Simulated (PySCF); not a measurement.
Several compounds and their computed core spectra got separated.

Method: delta-SCF UKS SCAN, pcX-2 on the ionised atom, pcseg-1 elsewhere, spin-free X2C (PySCF 2.14.0). Geometries: PBE0-D3(BJ)/def2-SVP; isolated species, one conformer each.

Line lists (1s up to Mg, 2p3/2 beyond; areas count atoms within a level, one atom standing for each set equivalent by bonding):
1. C 1s: 290.43 (area 1), 290.55 (area 1), 291.80 (area 1) eV; N 1s: 404.17 (area 1), 404.21 (area 1) eV; Si 2p3/2: 106.90 (area 1), 106.91 (area 1) eV
2. C 1s: 289.27 (area 2), 290.06 (area 1), 291.54 (area 1) eV; Si 2p3/2: 106.12 (area 1), 106.36 (area 1) eV; Cl 2p3/2: 205.77 eV
3. C 1s: 290.65 (area 2), 291.74 (area 2) eV; N 1s: 402.68 (area 1), 404.86 (area 1) eV; P 2p3/2: 137.76 eV
4. N 1s: 403.90 eV; Si 2p3/2: 107.19 eV

Structures:
A. `CN(C)P1(=N)C=C1`
B. `[H]/N=C\[C@H]1C[SiH2]N[SiH2]1`
C. `[SiH3]N([SiH3])[SiH3]`
D. `C[Si@H]1C[Si@H](CCl)C1`

**Question.** Which list belongs to which compound?

**Answer.** 
- 1 = B: no other candidate has this set of levels. C 1s: 290.43 sp3 carbon bound to silicon, 290.55 sp3 carbon bound to silicon, 291.80 imine carbon; N 1s: 404.17 imine nitrogen, 404.21 nitrogen bridging silicon atoms; Si 2p3/2: 106.90 SiH2 silicon, 106.91 SiH2 silicon.
- 2 = D: no other candidate has this set of levels. C 1s: 289.27 sp3 carbon bound to silicon (×2), 290.06 Si-methyl carbon, 291.54 sp3 C–Cl carbon; Si 2p3/2: 106.12 SiH silicon, 106.36 SiH silicon; Cl 2p3/2: 205.77 alkyl chlorine.
- 3 = A: no other candidate has this set of levels. C 1s: 290.65 alkene CH carbon (×2), 291.74 N-methyl carbon (×2); N 1s: 402.68 nitrogen bonded to P and H, 404.86 nitrogen bonded to 2 C and P; P 2p3/2: 137.76 phosphorus bonded to 2 C and 2 N.
- 4 = C: no other candidate has this set of levels. N 1s: 403.90 nitrogen bridging silicon atoms; Si 2p3/2: 107.19 SiH3 silicon (×3).

Spin–orbit and ligand-field terms were added within each 2p shell after the spin-free SCF. 1 of these hole states is spin-contaminated (⟨S²⟩ 0.86, against 0.75; counted from 0.85) and less certain.

Time and hardware: 4 timed runs behind this (inputs of 13 to 18 atoms) took 16 to 83 s of wall time each, on one thread of various AMD EPYC and Arm Neoverse processors. The hosts were shared, so the times are rough.
